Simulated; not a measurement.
Born–Oppenheimer molecular dynamics of C2H2In (5 atoms, charge 0, multiplicity 2). It starts from a relaxed structure.

These are results of UKS PBE0-D4/def2-SVP, not measurements.

```json
{
  "ensemble": "NVE (Milne-controlled integrator)",
  "time step": "0.5 fs",
  "steps asked": "300",
  "starting velocities drawn for": "500 K",
  "seed": "678694"
}
```

Frames 10 fs apart, positions in Å, forces in eV/Å.

Velocities at 20.0 fs (Å/ps):

```
C -1.76 3.00 -3.16
C 0.39 0.07 4.55
In -0.04 -0.20 -0.05
H 12.21 -23.51 -1.52
H 8.94 9.24 -9.65
```

```xyz
5
Properties=species:S:1:pos:R:3:forces:R:3 time_fs=20.0 energy_less_start_eV=0.117 T=199
C -1.507 -0.214 -0.226 -1.28 -0.12 -0.20
C -0.355 0.079 -0.018 1.50 0.59 0.01
In 1.647 0.775 -0.188 0.04 -0.34 0.29
H -2.538 -0.392 -0.408 -0.57 -0.29 -0.04
H 2.620 -0.380 0.729 0.31 0.15 -0.06
5
Properties=species:S:1:pos:R:3:forces:R:3 time_fs=30.0 energy_less_start_eV=0.068 T=325
C -1.530 -0.189 -0.256 1.58 -0.06 0.47
C -0.355 0.090 0.018 -1.33 -0.03 -0.49
In 1.647 0.772 -0.188 0.20 -0.15 0.20
H -2.488 -0.635 -0.415 -0.44 0.09 -0.07
H 2.855 -0.250 0.626 -0.02 0.14 -0.09
5
Properties=species:S:1:pos:R:3:forces:R:3 time_fs=40.0 energy_less_start_eV=0.087 T=275
C -1.534 -0.195 -0.272 1.29 -0.02 0.47
C -0.381 0.116 0.030 -0.41 -0.09 -0.30
In 1.647 0.768 -0.186 -0.03 0.20 -0.07
H -2.476 -0.661 -0.430 -0.65 0.01 -0.16
H 3.094 -0.020 0.460 -0.18 -0.09 0.06
5
Properties=species:S:1:pos:R:3:forces:R:3 time_fs=50.0 energy_less_start_eV=0.138 T=144
C -1.520 -0.229 -0.268 -0.25 0.18 0.03
C -0.402 0.143 0.028 1.43 -0.02 0.20
In 1.648 0.766 -0.184 -0.32 0.43 -0.26
H -2.527 -0.460 -0.491 -0.75 -0.31 -0.17
H 3.192 0.128 0.347 -0.12 -0.27 0.19
5
Properties=species:S:1:pos:R:3:forces:R:3 time_fs=60.0 energy_less_start_eV=0.150 T=113
C -1.525 -0.247 -0.260 2.25 1.31 0.51
C -0.378 0.150 0.026 -1.66 -1.11 -0.41
In 1.646 0.767 -0.185 0.13 0.31 -0.14
H -2.548 -0.346 -0.542 -0.49 -0.37 -0.04
H 3.153 0.042 0.395 -0.23 -0.14 0.09
5
Properties=species:S:1:pos:R:3:forces:R:3 time_fs=70.0 energy_less_start_eV=0.037 T=403
C -1.508 -0.210 -0.250 -0.07 0.00 -0.05
C -0.367 0.111 0.017 0.82 0.22 0.07
In 1.645 0.770 -0.187 0.08 0.00 0.08
H -2.497 -0.491 -0.495 -0.81 -0.24 -0.10
H 2.937 -0.189 0.539 -0.01 0.02 -0.01
5
Properties=species:S:1:pos:R:3:forces:R:3 time_fs=80.0 energy_less_start_eV=0.121 T=188
C -1.515 -0.179 -0.248 0.78 -0.30 0.30
C -0.342 0.076 0.003 -0.40 0.41 -0.32
In 1.645 0.774 -0.188 0.33 -0.31 0.31
H -2.457 -0.647 -0.370 -0.83 -0.04 -0.15
H 2.702 -0.387 0.665 0.13 0.25 -0.15
5
Properties=species:S:1:pos:R:3:forces:R:3 time_fs=90.0 energy_less_start_eV=0.119 T=192
C -1.530 -0.194 -0.232 1.80 0.13 0.52
C -0.334 0.072 -0.034 -1.94 -0.03 -0.58
In 1.647 0.775 -0.186 0.22 -0.18 0.18
H -2.528 -0.569 -0.282 -0.45 -0.01 -0.12
H 2.611 -0.402 0.692 0.37 0.09 -0.01
5
Properties=species:S:1:pos:R:3:forces:R:3 time_fs=100.0 energy_less_start_eV=0.055 T=357
C -1.536 -0.232 -0.195 -0.90 0.12 -0.06
C -0.375 0.088 -0.100 1.63 0.37 0.01
In 1.651 0.774 -0.183 0.06 -0.32 0.22
H -2.583 -0.362 -0.275 -0.74 -0.37 -0.04
H 2.801 -0.293 0.678 -0.06 0.20 -0.14
5
Properties=species:S:1:pos:R:3:forces:R:3 time_fs=110.0 energy_less_start_eV=0.076 T=305
C -1.576 -0.247 -0.160 1.63 0.96 -0.26
C -0.388 0.108 -0.171 -1.07 -0.72 0.25
In 1.655 0.772 -0.179 -0.29 0.23 -0.20
H -2.636 -0.363 -0.253 -0.26 -0.29 0.10
H 3.002 -0.044 0.578 -0.01 -0.19 0.11
5
Properties=species:S:1:pos:R:3:forces:R:3 time_fs=120.0 energy_less_start_eV=0.107 T=225
C -1.592 -0.218 -0.144 0.81 0.06 -0.20
C -0.407 0.096 -0.226 -0.05 -0.26 0.37
In 1.657 0.771 -0.176 -0.24 0.31 -0.23
H -2.604 -0.574 -0.117 -0.19 0.08 0.04
H 3.130 0.070 0.542 -0.34 -0.19 0.03
5
Properties=species:S:1:pos:R:3:forces:R:3 time_fs=130.0 energy_less_start_eV=0.117 T=199
C -1.585 -0.194 -0.141 -0.47 -0.60 0.21
C -0.406 0.072 -0.253 1.56 0.41 0.08
In 1.657 0.772 -0.175 -0.63 0.31 -0.33
H -2.534 -0.652 0.040 -0.46 0.17 -0.10
H 3.021 -0.021 0.562 0.00 -0.28 0.14
```

Of the whole run (150 fs, mean temperature of the second half 261 K): The conserved energy stayed within 0.0076 meV per atom of its start (net change -0.003 meV per atom), so the integration is sound. The temperature averaged 0.52 of the 500 K drawn at the start: a run that starts near a minimum puts about half its kinetic energy into the potential. A run of 0.15 ps of so small a system gives no equilibrium averages.

The run took 18 min on 1 thread of Arm Neoverse V1, with other jobs on the host, peak memory 0.16 GiB.
